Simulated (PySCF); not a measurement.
## Basis set benchmark on one molecule

Molecule: CF3CH(OH)CH3, C3H5F3O.

Molfile (atoms numbered from 1):
```
C3H5F3O
     RDKit          3D

 12 11  0  0  0  0  0  0  0  0999 V2000
    1.3476   -0.0046   -0.4001 C   0  0  0  0  0  0  0  0  0  0  0  0
   -0.1202    0.3419   -0.3111 C   0  0  2  0  0  0  0  0  0  0  0  0
   -0.2518    1.5783    0.3236 O   0  0  0  0  0  0  0  0  0  0  0  0
   -0.9045   -0.7169    0.4543 C   0  0  0  0  0  0  0  0  0  0  0  0
   -0.9396   -1.8705   -0.2175 F   0  0  0  0  0  0  0  0  0  0  0  0
   -2.1734   -0.3071    0.6247 F   0  0  0  0  0  0  0  0  0  0  0  0
   -0.4001   -0.9598    1.6613 F   0  0  0  0  0  0  0  0  0  0  0  0
    1.4935   -0.9811   -0.8814 H   0  0  0  0  0  0  0  0  0  0  0  0
    1.8672    0.7646   -0.9867 H   0  0  0  0  0  0  0  0  0  0  0  0
    1.7842   -0.0294    0.6082 H   0  0  0  0  0  0  0  0  0  0  0  0
   -0.5655    0.3475   -1.3270 H   0  0  0  0  0  0  0  0  0  0  0  0
   -1.1892    1.7989    0.3671 H   0  0  0  0  0  0  0  0  0  0  0  0
  1  2  1  0
  2  3  1  0
  2  4  1  0
  4  5  1  0
  4  6  1  0
  4  7  1  0
  1  8  1  0
  1  9  1  0
  1 10  1  0
  2 11  1  6
  3 12  1  0
M  END
```

Geometry PBE0-D3(BJ)/def2-SVP throughout; GIAO in PySCF 2.14, gas phase, one conformer, non-relativistic; equivalent atoms averaged; functional PBE0.

Reference values (measured; G. Saielli, R. Bini, A. Bagno, Computational 19F NMR. 2. Organic compounds, RSC Adv. 2014, ESI (exp. from Berger-Braun-Kalinowski 1994 and Everett 1995)): δ(F5/F6/F7) = -82.4 ppm vs CFCl3. Computed shifts are taken against CFCl3, calculated as an isolated molecule at each level.

How do the basis sets STO-3G, pcSseg-0, 6-31G, 6-31G*, cc-pVDZ, def2-SVP, pcSseg-1, aug-cc-pVDZ, 6-311+G(2d,p), def2-TZVP, cc-pVTZ, IGLO-III, pcSseg-2 perform against the reference? Times are CPU seconds on shared hosts with different chips, so compare them loosely.

## Answers


| basis set | functions | F5/F6/F7 | abs. error F | core-s |
| --- | --- | --- | --- | --- |
| STO-3G | 40 | -99.7 | 17.3 | 3.2 |
| pcSseg-0 | 73 | -104.9 | 22.5 | 3.2 |
| 6-31G | 73 | -108.7 | 26.3 | 6.4 |
| 6-31G* | 108 | -97.7 | 15.3 | 11 |
| cc-pVDZ | 123 | -94.4 | 12.0 | 14 |
| def2-SVP | 123 | -82.7 | 0.3 | 14 |
| pcSseg-1 | 144 | -99.3 | 16.9 | 9.5 |
| aug-cc-pVDZ | 206 | -90.5 | 8.1 | 27 |
| 6-311+G(2d,p) | 219 | -97.2 | 14.8 | 30 |
| def2-TZVP | 247 | -93.7 | 11.3 | 42 |
| cc-pVTZ | 280 | -93.9 | 11.5 | 51 |
| IGLO-III | 295 | -95.4 | 13.0 | 52 |
| pcSseg-2 | 322 | -95.7 | 13.3 | 29 |

For ¹⁹F the closest is def2-SVP (0.3 ppm) and the furthest 6-31G (26.3 ppm). Where a smaller basis beats a larger one, errors probably cancel; the largest sets show where the functional converges. One molecule is a small sample, and vibrational and solvent effects are absent from the calculation.

A small basis that lands close on one nucleus may do so by chance; judge by the trend and by all nuclei.

Hardware used for the timed runs behind this: one thread of Arm Neoverse V1 (where recorded). Some machines were shared with other jobs.
